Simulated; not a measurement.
Reactions of `C=N[SiH2]S`.

Program: an electronic-structure code. Geometries: PBE0-D4/def2-TZVP. ΔE: electronic, gas phase. CCSD(T)/CBS adds triple-zeta CCSD(T) − MP2 to the extrapolated MP2 energy (def2 sets, frozen cores). This one scheme is used for every species. Each species was taken in one conformer, which may not be the lowest.

Order these by ΔE at CCSD(T)/CBS, lowest first. (Best estimate.)
A. `C=N[SiH2]S` + `C=CCl` → `C=C(Cl)[SiH2]S` + `C=N`
B. `C=N[SiH2]S` + `[OH][AlH2]` → `[AlH2][O][SiH2]S` + `C=N`
C. `C=N[SiH2]S` + `BO` → `BO[SiH2]S` + `C=N`

B (-82.0 kJ/mol), C (-50.6 kJ/mol), A (+32.9 kJ/mol).

Largest T1 diagnostic: 0.014, for `BO`.

Wall times of runs on species here: PBE0-D4/def2-TZVP vibrational analysis (8 runs), 11 s to 3.1 min each. They ran on 2 to 4 threads of various AMD EPYC, Arm Neoverse and Intel Xeon processors (where recorded). Some shared hosts; development build.
